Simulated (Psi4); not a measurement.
C3H10O3Sn, charge -1, doublet, at the geometry of the source list (a state made from the parent by changing its charge; the spin is typed, not shown lowest) (all electrons, no relativity) (a gas-phase anion, which may not be bound at this level).

The Psi4 input:
```
memory 2 GB

molecule {
-1 2
  C    -1.06780000   -1.50970000   -0.60420000
  C    -1.05330000   -0.20420000    0.15260000
  C    -1.64180000    0.94380000   -0.63140000
  Sn    1.05710000    0.27300000    0.71610000
  O     2.25900000   -0.03880000   -0.85760000
  O     1.84290000   -0.86720000    2.13940000
  O     1.48370000    2.14480000    1.24820000
  H    -0.51280000   -1.42520000   -1.53370000
  H    -0.63560000   -2.31580000   -0.01500000
  H    -2.09830000   -1.77410000   -0.84040000
  H    -1.54900000   -0.30860000    1.12010000
  H    -2.69330000    0.73690000   -0.82900000
  H    -1.13410000    1.06360000   -1.58610000
  H    -1.57950000    1.87960000   -0.07820000
  H     3.17060000    0.20830000   -0.71270000
  H     2.45990000   -1.52100000    1.80480000
  H     1.69250000    2.71460000    0.50700000
}

set basis 3-21g
set reference uks
set scf_type pk

energy('pbe')
print_variables()
```

Task: What total energy does PBE/3-21G (Psi4) give?

Result: -6342.387228 Ha

Task: Give the nuclear repulsion energy at the level PBE/3-21G.

Result: 796.3728 Eh

Task: Predict the <S^2> from PBE/3-21G.

Result: 0.751

Task: Estimate the number of basis functions that PBE/3-21G returns for this input.

Result: 107

A gas-phase anion may not be bound at this level; its values then depend on the basis.

These values belong to the state on which the SCF converged, which isn't shown to be the lowest.
